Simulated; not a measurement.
The magnesium ion Mg+, configuration [Ne] 3s1 (the NIST ground configuration).

Method: scalar-relativistic Kohn-Sham, TASK exchange with Perdew-Wang LDA correlation, spin-polarised, spherical densities, finite nucleus; open shells are filled with parallel spins first; meta-GGA in the generalised Kohn-Sham scheme; Fermi nuclear charge, rms radius 3.057 fm; computed with a radial shooting solver on a logarithmic mesh with Libxc functionals.

Energy parts (eV):
part                      energy
total                  -5445.170
kinetic                 5445.770
electron-nucleus      -12958.136
Hartree                 2510.390
exchange-correlation    -443.193

Orbitals (lengths in bohr, moments of r in powers of bohr; r(max) is where P^2 peaks):
| orbital | occ. | eigenvalue (eV) | <r^2> | r(max) |
|---|---|---|---|---|
| 1s up | 1 | -1279.636 | 0.02313 | 0.08508 |
| 1s down | 1 | -1279.538 | 0.02313 | 0.08508 |
| 2s up | 1 | -93.3123 | 0.5813 | 0.5467 |
| 2s down | 1 | -93.2710 | 0.5830 | 0.5470 |
| 2p up | 3 | -58.1814 | 0.5972 | 0.4800 |
| 2p down | 3 | -58.1227 | 0.5916 | 0.4803 |
| 3s up | 1 | -12.0870 | 9.407 | 2.462 |

The highest occupied level is 3s up at -12.087 eV. For comparison, the ionisation energy in NIST's Atomic Spectra Database is 15.035 eV (measured). In exact Kohn-Sham theory the highest level is minus the ionisation energy, but local and semilocal functionals leave it too shallow, through self-interaction and a potential that decays too fast; potentials with the right tail come closer. The spin density at the nucleus is 2.151 e/bohr^3 (1s 0.063, 2s 0.100, 3s 1.988). Spin moment in Bohr magnetons: 1. Summed over all electrons, <r^2> = 14.18 bohr^2, which gives a Langevin (diamagnetic) susceptibility term of -11.2 x 10^-6 cm^3/mol.

The calculation behind this took 0.64 s of wall time on one thread (processor not recorded).
